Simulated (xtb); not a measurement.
Species: H$_{3}$Sn, SMILES `[SnH3]` (charge 0, multiplicity 2).

### Question
Give a relaxed geometry from GFN2-xTB (xtb).

### Answer
The relaxation ends at a trigonal pyramidal minimum (no imaginary frequencies).
Z-matrix (Å, degrees):
```
Sn
H 1 1.7944
H 1 1.7945 2 101.41
H 1 1.7946 2 101.31 3 104.17
```
